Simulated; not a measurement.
Harmonic frequencies (cm⁻¹) at PBE0-D4/def2-TZVP from the program: 116, 191, 237, 254, 380, 443, 474, 555, 565, 598, 641, 755, 914, 957, 1290, 1539, 1643, 2189, 2230, 3587, 3680.

Each molecule was computed in one conformer, which needn't be the lowest.

Problem. Which molecule is it?
A. `NB1[SiH2]B1F`
B. `NB(O)[TeH]`
C. `BOC(B)O`
D. `F[B]1[SiH2][SnH2]1`

Solution. A.

Wall-clock times of runs on species here: PBE0-D4/def2-TZVP vibrational analysis (4 runs), 1.7 to 2.2 min each. They ran on 2 to 4 threads of various AMD EPYC and Arm Neoverse processors. Shared hosts; development build.
